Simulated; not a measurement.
Nudged elastic band run: CH4BClS

Input:

```yaml
crystal:
  periodic: [false, false, false]
  atoms:
    - { symbol: S, position_ang: [0.158677, 1.285219, -1.307569] }
    - { symbol: C, position_ang: [-0.379931, 0.069392, -0.050141] }
    - { symbol: B, position_ang: [0.848257, -0.668449, 0.580685] }
    - { symbol: Cl, position_ang: [0.546988, -1.902559, 1.797823] }
    - { symbol: H, position_ang: [-1.069433, 1.732505, -1.643734] }
    - { symbol: H, position_ang: [-1.057496, -0.678471, -0.488276] }
    - { symbol: H, position_ang: [-0.944308, 0.561395, 0.756328] }
    - { symbol: H, position_ang: [1.989346, -0.456032, 0.298983] }
basis:
  gaussian: { orbitals: "6-31G*" }
hamiltonian:
  xc: r2scan
  dispersion: d4
neb:
  order_check: false
  images: 5
  f_tol: 0.05
  max_iterations: 60
  initial_path: idpp
  max_displacement: 0.02
  optimiser: fire
  final_atoms:
    - { symbol: S, position_ang: [0.30668909, 1.20107641, -1.2942008] }
    - { symbol: C, position_ang: [-0.40957794, 0.08127205, -0.04247352] }
    - { symbol: B, position_ang: [0.61225636, -0.8037485, 0.7369896] }
    - { symbol: Cl, position_ang: [2.33812724, -0.75017164, 0.45012544] }
    - { symbol: H, position_ang: [-0.86547287, 1.73812481, -1.69402093] }
    - { symbol: H, position_ang: [-1.13727676, -0.60738311, -0.50117908] }
    - { symbol: H, position_ang: [-0.97728992, 0.64744066, 0.71330937] }
    - { symbol: H, position_ang: [0.2246448, -1.56361069, 1.57554892] }
```

Run as:

```bash
$ dft run input.yaml --threads 1 --pin off --max-ram 2048MiB --backend cpu --events-out ev --progress --plain --runs-dir out
```

Output, in part (warnings, iteration lines, the closing report on the highest movable image, with atoms numbered from 0):

```
NEB end point (image 0): max|allowed force component| = 1.337e-2 eV/Å (the criterion of neb.relax_end_points is 1.000e-2)
NEB end point (image 6): max|allowed force component| = 1.944e-3 eV/Å (the criterion of neb.relax_end_points is 1.000e-2)
NEB iter   1: max|band force component| = 1.236e0 eV/Å  barrier→ = 0.1547 eV  barrier← = 0.1737 eV  Δτ_max = 0.0188 Å  (188 SCF iters)
NEB iter   2: max|band force component| = 4.077e-1 eV/Å  barrier→ = 0.1253 eV  barrier← = 0.1443 eV  CI = image 3  Δτ_max = 0.0200 Å  (150 SCF iters)
NEB iter   3: max|band force component| = 7.824e-1 eV/Å  barrier→ = 0.1145 eV  barrier← = 0.1335 eV  CI = image 3  Δτ_max = 0.0030 Å  (148 SCF iters)
NEB iter   4: max|band force component| = 5.481e-1 eV/Å  barrier→ = 0.1085 eV  barrier← = 0.1274 eV  CI = image 3  Δτ_max = 0.0053 Å  (154 SCF iters)
NEB iter   5: max|band force component| = 2.939e-1 eV/Å  barrier→ = 0.1012 eV  barrier← = 0.1202 eV  CI = image 3  Δτ_max = 0.0064 Å  (152 SCF iters)
NEB iter   6: max|band force component| = 3.246e-1 eV/Å  barrier→ = 0.0976 eV  barrier← = 0.1166 eV  CI = image 3  Δτ_max = 0.0056 Å  (153 SCF iters)
NEB iter   7: max|band force component| = 6.004e-1 eV/Å  barrier→ = 0.0969 eV  barrier← = 0.1159 eV  CI = image 3  Δτ_max = 0.0006 Å  (153 SCF iters)
NEB iter   8: max|band force component| = 5.632e-1 eV/Å  barrier→ = 0.0962 eV  barrier← = 0.1152 eV  CI = image 3  Δτ_max = 0.0012 Å  (155 SCF iters)
NEB iter   9: max|band force component| = 4.910e-1 eV/Å  barrier→ = 0.0951 eV  barrier← = 0.1141 eV  CI = image 3  Δτ_max = 0.0017 Å  (153 SCF iters)
NEB iter  10: max|band force component| = 3.918e-1 eV/Å  barrier→ = 0.0936 eV  barrier← = 0.1126 eV  CI = image 3  Δτ_max = 0.0021 Å  (154 SCF iters)
NEB iter  11: max|band force component| = 2.730e-1 eV/Å  barrier→ = 0.0921 eV  barrier← = 0.1111 eV  CI = image 3  Δτ_max = 0.0024 Å  (154 SCF iters)
NEB iter  12: max|band force component| = 1.888e-1 eV/Å  barrier→ = 0.0908 eV  barrier← = 0.1098 eV  CI = image 3  Δτ_max = 0.0024 Å  (153 SCF iters)
NEB iter  13: max|band force component| = 1.981e-1 eV/Å  barrier→ = 0.0898 eV  barrier← = 0.1087 eV  CI = image 3  Δτ_max = 0.0024 Å  (153 SCF iters)
NEB iter  14: max|band force component| = 2.045e-1 eV/Å  barrier→ = 0.0889 eV  barrier← = 0.1078 eV  CI = image 3  Δτ_max = 0.0024 Å  (153 SCF iters)
NEB iter  15: max|band force component| = 2.292e-1 eV/Å  barrier→ = 0.0880 eV  barrier← = 0.1069 eV  CI = image 3  Δτ_max = 0.0029 Å  (153 SCF iters)
NEB iter  16: max|band force component| = 2.686e-1 eV/Å  barrier→ = 0.0867 eV  barrier← = 0.1057 eV  CI = image 3  Δτ_max = 0.0034 Å  (152 SCF iters)
NEB iter  17: max|band force component| = 2.389e-1 eV/Å  barrier→ = 0.0849 eV  barrier← = 0.1039 eV  CI = image 3  Δτ_max = 0.0041 Å  (153 SCF iters)
NEB iter  18: max|band force component| = 1.514e-1 eV/Å  barrier→ = 0.0826 eV  barrier← = 0.1016 eV  CI = image 3  Δτ_max = 0.0049 Å  (154 SCF iters)
NEB iter  19: max|band force component| = 1.096e-1 eV/Å  barrier→ = 0.0804 eV  barrier← = 0.0994 eV  CI = image 3  Δτ_max = 0.0059 Å  (153 SCF iters)
NEB iter  20: max|band force component| = 1.856e-1 eV/Å  barrier→ = 0.0788 eV  barrier← = 0.0978 eV  CI = image 3  Δτ_max = 0.0068 Å  (153 SCF iters)
NEB iter  21: max|band force component| = 2.516e-1 eV/Å  barrier→ = 0.0775 eV  barrier← = 0.0965 eV  CI = image 3  Δτ_max = 0.0076 Å  (153 SCF iters)
NEB iter  22: max|band force component| = 2.026e-1 eV/Å  barrier→ = 0.0757 eV  barrier← = 0.0947 eV  CI = image 3  Δτ_max = 0.0085 Å  (152 SCF iters)
NEB iter  23: max|band force component| = 1.046e-1 eV/Å  barrier→ = 0.0738 eV  barrier← = 0.0928 eV  CI = image 3  Δτ_max = 0.0094 Å  (153 SCF iters)
NEB iter  24: max|band force component| = 1.800e-1 eV/Å  barrier→ = 0.0728 eV  barrier← = 0.0917 eV  CI = image 3  Δτ_max = 0.0004 Å  (154 SCF iters)
NEB iter  25: max|band force component| = 1.526e-1 eV/Å  barrier→ = 0.0726 eV  barrier← = 0.0916 eV  CI = image 3  Δτ_max = 0.0008 Å  (143 SCF iters)
NEB iter  26: max|band force component| = 1.218e-1 eV/Å  barrier→ = 0.0724 eV  barrier← = 0.0913 eV  CI = image 4  Δτ_max = 0.0010 Å  (141 SCF iters)
NEB iter  27: max|band force component| = 1.123e-1 eV/Å  barrier→ = 0.0722 eV  barrier← = 0.0912 eV  CI = image 4  Δτ_max = 0.0011 Å  (153 SCF iters)
NEB iter  28: max|band force component| = 1.101e-1 eV/Å  barrier→ = 0.0721 eV  barrier← = 0.0911 eV  CI = image 4  Δτ_max = 0.0012 Å  (153 SCF iters)
NEB iter  29: max|band force component| = 1.133e-1 eV/Å  barrier→ = 0.0720 eV  barrier← = 0.0910 eV  CI = image 4  Δτ_max = 0.0014 Å  (154 SCF iters)
NEB iter  30: max|band force component| = 1.299e-1 eV/Å  barrier→ = 0.0719 eV  barrier← = 0.0909 eV  CI = image 4  Δτ_max = 0.0017 Å  (144 SCF iters)
NEB iter  31: max|band force component| = 1.404e-1 eV/Å  barrier→ = 0.0718 eV  barrier← = 0.0908 eV  CI = image 4  Δτ_max = 0.0020 Å  (144 SCF iters)
NEB iter  32: max|band force component| = 1.180e-1 eV/Å  barrier→ = 0.0716 eV  barrier← = 0.0906 eV  CI = image 4  Δτ_max = 0.0023 Å  (152 SCF iters)
NEB iter  33: max|band force component| = 7.936e-2 eV/Å  barrier→ = 0.0714 eV  barrier← = 0.0904 eV  CI = image 4  Δτ_max = 0.0029 Å  (154 SCF iters)
NEB iter  34: max|band force component| = 6.501e-2 eV/Å  barrier→ = 0.0713 eV  barrier← = 0.0902 eV  CI = image 4  Δτ_max = 0.0034 Å  (154 SCF iters)
NEB iter  35: max|band force component| = 8.457e-2 eV/Å  barrier→ = 0.0711 eV  barrier← = 0.0901 eV  CI = image 4  Δτ_max = 0.0004 Å  (153 SCF iters)
NEB iter  36: max|band force component| = 6.467e-2 eV/Å  barrier→ = 0.0711 eV  barrier← = 0.0901 eV  CI = image 4  Δτ_max = 0.0008 Å  (142 SCF iters)
NEB iter  37: max|band force component| = 5.035e-2 eV/Å  barrier→ = 0.0710 eV  barrier← = 0.0900 eV  CI = image 4  Δτ_max = 0.0009 Å  (144 SCF iters)
NEB iter  38: max|band force component| = 7.157e-2 eV/Å  barrier→ = 0.0710 eV  barrier← = 0.0900 eV  CI = image 4  Δτ_max = 0.0004 Å  (145 SCF iters)
NEB iter  39: max|band force component| = 5.638e-2 eV/Å  barrier→ = 0.0710 eV  barrier← = 0.0899 eV  CI = image 4  Δτ_max = 0.0007 Å  (140 SCF iters)
NEB iter  40: max|band force component| = 5.270e-2 eV/Å  barrier→ = 0.0709 eV  barrier← = 0.0899 eV  CI = image 4  Δτ_max = 0.0008 Å  (144 SCF iters)
NEB iter  41: max|band force component| = 5.000e-2 eV/Å  barrier→ = 0.0709 eV  barrier← = 0.0898 eV  CI = image 4  Δτ_max = 0.0011 Å  (141 SCF iters)
NEB iter  42: max|band force component| = 5.032e-2 eV/Å  barrier→ = 0.0708 eV  barrier← = 0.0898 eV  CI = image 4  Δτ_max = 0.0014 Å  (144 SCF iters)
NEB iter  43: max|band force component| = 4.984e-2 eV/Å  barrier→ = 0.0707 eV  barrier← = 0.0897 eV  CI = image 4  Δτ_max = 0.0000 Å  (358 SCF iters)
Total energy: -25133.54902044 eV, -923.6408903699 hartree
Atom 0 at    -0.183830     0.566109    -1.666674 Å, force     0.000352    -0.036055     0.008007 eV/Å
Atom 1 at    -0.369627     0.216000     0.131571 Å, force    -0.001371    -0.018481     0.010526 eV/Å
Atom 2 at     0.887005    -0.543561     0.691491 Å, force    -0.013283     0.006514    -0.001923 eV/Å
Atom 3 at     1.328066    -2.121854     0.066510 Å, force     0.008695     0.015551    -0.038198 eV/Å
Atom 4 at    -1.359410     1.216609    -1.803413 Å, force     0.030349     0.007880    -0.010809 eV/Å
Atom 5 at    -1.250318    -0.427615     0.270978 Å, force    -0.020629     0.001924     0.024447 eV/Å
Atom 6 at    -0.523165     1.152847     0.675631 Å, force    -0.014137     0.021685     0.001049 eV/Å
Atom 7 at     1.563378    -0.115535     1.578005 Å, force     0.010024     0.000983     0.006901 eV/Å
Dipole moment:    -0.347642     0.222409     0.288351 e Å
```

The forces met the threshold. The order of the stationary point at the top wasn't checked.

Final band (atoms are numbered from 1 in the order of the input):

| image | path coordinate (Å) | energy (kcal/mol) | dihedral H6–C2–B3–Cl4 (°) |
| --- | --- | --- | --- |
| 0 | 0.00 | 0.0 | -56 |
| 1 | 0.74 | 0.2 | -27 |
| 2 | 1.48 | 0.9 | 0 |
| 3 | 2.22 | 1.6 | 28 |
| 4 | 2.95 | 1.6 | 58 |
| 5 | 3.69 | 0.4 | 90 |
| 6 | 4.42 | -0.4 | 124 |

Run time: 16 min on 1 thread of Arm Neoverse V1, on a shared host, peak memory 0.25 GiB.
